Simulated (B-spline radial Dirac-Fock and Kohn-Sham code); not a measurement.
Core-level shifts of plutonium with charge state

Model: ΔSCF Dirac-Fock with Breit, self-energy and vacuum polarisation, finite nucleus, configuration average. Program: an atomic code on a B-spline grid. Each ion is free and in its tabulated ground configuration. Electron correlation is not included.

Reference: Pu⁸⁶⁺, [He] 2s2 2p4, with K (1s) 132187.4 eV. Shifts from it, in eV (a dash: the subshell is empty, belongs to an open shell averaged over j, or its hole state is left out as unreliable):

| ion | configuration | K (1s) |
| --- | --- | --- |
| Pu⁸⁷⁺ | [He] 2s2 2p3 | +685.7 |
| Pu⁸⁸⁺ | [He] 2s2 2p2 | +1377.6 |
| Pu⁸⁹⁺ | [He] 2s2 2p1 | +2075.7 |
| Pu⁹⁰⁺ | [He] 2s2 | ? |
| Pu⁹²⁺ | 1s2 | +4107.4 |
| Pu⁹³⁺ | 1s1 | +6451.5 |

Question: Give the missing shifts for Pu⁹⁰⁺.

Answer: K (1s) +2780.0 (eV).

Values without a named source are computed, but for edge energies of neutral atoms, which are taken from tables.
